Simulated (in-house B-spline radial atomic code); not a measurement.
A calculation on the astatine ion At⁺: its settings, and results tabulated from the run. Computed with a B-spline radial code for spherical atoms: scalar-relativistic (X2C) TPSSh, spin-polarised, spherical fractional occupations, Fermi nucleus of rms radius 5.53912 fm.

Command:
```bash
python run_scf.py task.json out
```
Settings (nuclear radius in fm, mass in u):
```
Z                85
configuration    [Xe] 4f14 5d10 6s2 6p4
hamiltonian      x2c
method           tpssh
spin_polarised   True
nucleus          fermi
rms_radius       5.53912
atomic_mass      209.98715
speed_of_light   137.035999084
```

Output (hartree, bohr):
```
 radial grid: 80 intervals, B-splines of order 8, outer radius 60 bohr

 iter        energy (Eh)    residual
    1      -22872.538173    1.48e-01
    2      -22872.545097    2.15e-03
    3      -22872.545132    6.94e-04
    4      -22872.545134    3.18e-04
    5      -22872.545134    3.88e-05
    6      -22872.545134    3.26e-06
    7      -22872.545134    2.43e-06
    8      -22872.545134    3.72e-07

 total energy                    -22872.54513
 kinetic                           27000.4770
 electron-nucleus                 -58190.0091
 Hartree                            8736.9614
 exact exchange                      -41.4355
 exchange-correlation               -378.5390

 orbital      occ     eigenvalue          <r>       <r^2>       <1/r>       r_max
 1s up      1.000     -3514.2147     0.014394 0.000295483     121.199    0.008268
 1s down    1.000     -3514.2129    0.0143939 0.000295482     121.199    0.008268
 2s up      1.000      -637.7816    0.0633553  0.00482355     28.6967      0.0541
 2s down    1.000      -637.7811    0.0633553  0.00482354     28.6967      0.0541
 2p up      3.000      -545.7165    0.0580929  0.00414806      22.306     0.04478
 2p down    3.000      -545.7153    0.0580929  0.00414807      22.306     0.04478
 3s up      1.000      -156.2447     0.165209   0.0313799     10.2344      0.1534
 3s down    1.000      -156.2437     0.165209   0.0313799     10.2344      0.1534
 3p up      3.000      -129.9127     0.167403   0.0326237     8.56097      0.1536
 3p down    3.000      -129.9115     0.167403   0.0326237     8.56093      0.1536
 3d up      5.000      -102.7875     0.152782    0.027316     7.84351      0.1256
 3d down    5.000      -102.7865     0.152782   0.0273159     7.84352      0.1256
 4s up      1.000       -37.2605     0.363217    0.149025      4.2783       0.344
 4s down    1.000       -37.2588     0.363218    0.149025      4.2782       0.344
 4p up      3.000       -28.5615     0.387002    0.170287     3.67115      0.3629
 4p down    3.000       -28.5597     0.386999    0.170282      3.6711      0.3629
 4d up      5.000       -18.4427     0.406423     0.19051     3.26342      0.3688
 4d down    5.000       -18.4409     0.406401    0.190487     3.26356      0.3688
 5s up      1.000        -7.2751     0.791732     0.70146     1.78723      0.7387
 5s down    1.000        -7.2692     0.791932    0.701777     1.78661      0.7389
 5p up      3.000        -4.7481     0.894174    0.899605     1.50845      0.8185
 5p down    3.000        -4.7428     0.894039    0.899028     1.50819      0.8189
 4f up      7.000        -7.5729     0.418023    0.207399     2.88073       0.328
 4f down    7.000        -7.5708     0.417977     0.20735     2.88097       0.328
 5d up      5.000        -1.8309      1.12433     1.45265     1.16975      0.9642
 5d down    5.000        -1.8210      1.11824      1.4342     1.17475      0.9634
 6s up      1.000        -1.0745      1.94371     4.23931    0.670625       1.723
 6s down    1.000        -1.0136      1.92737     4.17561     0.67956       1.708
 6p up      3.000        -0.5771      2.45161     6.78854    0.516732       2.118
 6p down    1.000        -0.4986      2.49183      7.0571    0.510836       2.123
```

Run time, properties included: 1.1 s on 1 thread of Arm Neoverse V1 (shared host).

Caution: exact exchange at fractional occupations of open shells leaves self-interaction of up to several eV.

One-electron X2C: radii and densities carry no picture-change correction, so inner-shell <1/r> comes out high (for 1s by about 2 % at Z = 33, 5 % at 54, 10 % at 75, 30 % at 118) and <r> low.
